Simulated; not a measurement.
Consider the ligand exchange at the Si–N bond: `C=N[SiH2][SiH2]O` + CH₃OH → `CO[SiH2][SiH2]O` + `C=N`.

Computed with an electronic-structure code on PBE0-D4/def2-TZVP structures; ΔE is electronic, products minus reactants. CBS: MP2 limit from def2 TZ/QZ plus the TZ coupled-cluster correction, frozen cores. This one scheme is used for every species. DFT in def2-TZVPP. B3LYP here is the variant with VWN-RPA as its local correlation; programs differ in this. One conformer a species, not always the lowest.

`C=N[SiH2][SiH2]O`:

Z-matrix (Å, degrees):
```
Si
N 1 1.756
Si 1 2.349 2 99.3
H 1 1.496 2 112.6 3 -123.7
H 1 1.487 2 106.8 3 116.8
C 2 1.258 1 125.5 3 124.5
O 3 1.652 1 104.2 2 29.8
H 3 1.486 1 114.1 2 148.4
H 3 1.491 1 110.5 2 -90.0
H 6 1.101 2 124.0 1 3.1
H 6 1.096 2 120.4 1 -177.1
H 7 0.963 3 113.3 1 -18.5
```

CH₃OH:

Z-matrix (Å, degrees):
```
C
O 1 1.409
H 1 1.097 2 112.4
H 1 1.090 2 107.0 3 -118.5
H 1 1.097 2 112.4 3 123.0
H 2 0.959 1 108.5 3 -61.6
```

`CO[SiH2][SiH2]O`:

```xyz
13

C    -1.501    1.107   -1.797
O    -0.505    0.305   -1.206
Si   -0.311    0.190    0.427
Si    1.453   -1.316    0.799
O     1.875   -1.351    2.401
H    -1.443    0.984   -2.880
H    -2.503    0.809   -1.466
H    -1.356    2.167   -1.557
H     0.005    1.532    1.015
H    -1.584   -0.253    1.073
H     2.611   -0.930   -0.060
H     1.054   -2.705    0.464
H     2.204   -0.540    2.788
```

`C=N`:

```xyz
5

C     0.094   -0.126   -0.357
N    -0.451   -0.264    0.771
H     0.644    0.766   -0.683
H     0.026   -0.942   -1.079
H    -0.314    0.567    1.348
```

```json
{"level": "r2SCAN-D4", "ΔE (kJ/mol)": "-42.3", "difference from CCSD(T)/CBS": "3.9"}
{"level": "PBE0-D4", "ΔE (kJ/mol)": "-39.1", "difference from CCSD(T)/CBS": "7.1"}
{"level": "B3LYP-D4", "ΔE (kJ/mol)": "-44.2", "difference from CCSD(T)/CBS": "2.0"}
{"level": "ωB97X-V", "ΔE (kJ/mol)": "-46.5", "difference from CCSD(T)/CBS": "-0.3"}
{"level": "ωB97M-V", "ΔE (kJ/mol)": "-44.8", "difference from CCSD(T)/CBS": "1.4"}
{"level": "PBE", "ΔE (kJ/mol)": "-38.0", "difference from CCSD(T)/CBS": "8.2"}
{"level": "r2SCAN", "ΔE (kJ/mol)": "-42.8", "difference from CCSD(T)/CBS": "3.4"}
{"level": "PBE0", "ΔE (kJ/mol)": "-40.9", "difference from CCSD(T)/CBS": "5.3"}
{"level": "MP2/def2-TZVPP", "ΔE (kJ/mol)": "-44.7", "difference from CCSD(T)/CBS": "1.5"}
{"level": "SCS-MP2/def2-TZVPP", "ΔE (kJ/mol)": "-48.7", "difference from CCSD(T)/CBS": "-2.5"}
{"level": "CCSD/def2-TZVPP", "ΔE (kJ/mol)": "-50.0", "difference from CCSD(T)/CBS": "-3.8"}
{"level": "CCSD(T)/def2-TZVPP", "ΔE (kJ/mol)": "-47.6", "difference from CCSD(T)/CBS": "-1.4"}
{"level": "HF/def2-QZVPP", "ΔE (kJ/mol)": "-58.7", "difference from CCSD(T)/CBS": "-12.5"}
{"level": "MP2/def2-QZVPP", "ΔE (kJ/mol)": "-44.2", "difference from CCSD(T)/CBS": "2.0"}
{"level": "SCS-MP2/def2-QZVPP", "ΔE (kJ/mol)": "-48.2", "difference from CCSD(T)/CBS": "-2.0"}
{"level": "MP2/CBS(def2)", "ΔE (kJ/mol)": "-43.3", "difference from CCSD(T)/CBS": "2.9"}
{"level": "CCSD(T)/CBS", "ΔE (kJ/mol)": "-46.2", "difference from CCSD(T)/CBS": "0"}
```

Largest T1 diagnostic among the species: 0.013.

The D4 term adds +3.3 kJ/mol with B3LYP and +1.8 kJ/mol with PBE0; it sums over pairs of atoms, weighted by their polarisabilities, and B3LYP, whose exchange is more repulsive, gets the larger term. In def2-TZVPP, CCSD(T) changes the Hartree–Fock value by +10.3 kJ/mol (the triples alone add +2.4 kJ/mol) and MP2 changes it by +13.2 kJ/mol.

CCSD(T)/CBS has its own doubt, a few kJ/mol and more with outer-core shells, so smaller differences from it don't rank the levels.

Wall times of runs on species here (5 to 13 atoms): PBE0-D4/def2-TZVPP single point (4 runs), 0.8 to 3.6 s each on 2 to 4 threads, plus one NVIDIA H100 GPU for one of the runs; r2SCAN-D4/def2-TZVPP single point (4 runs), 2.2 to 5.5 s each on 2 to 4 threads, plus one NVIDIA H100 GPU for one of the runs; wB97M-V/def2-TZVPP single point (4 runs), 3.4 to 13 s each on 2 to 4 threads, plus one NVIDIA H100 GPU for one of the runs; CCSD(T)/def2-TZVPP single point (4 runs), 2.5 s to 3.3 min each on 2 to 4 threads, plus one NVIDIA H100 GPU for one of the runs; MP2/def2-QZVPP single point (2 runs), 3.7 to 27 s each on 2 to 4 threads, plus one NVIDIA H100 GPU for one of the runs; CCSD(T)/def2-QZVPP single point (2 runs), 21 to 87 s each on 2 threads. They ran on AMD EPYC 7R13 or Arm Neoverse V1 (where recorded). Some hosts and some GPUs were shared, and the program was a development build.
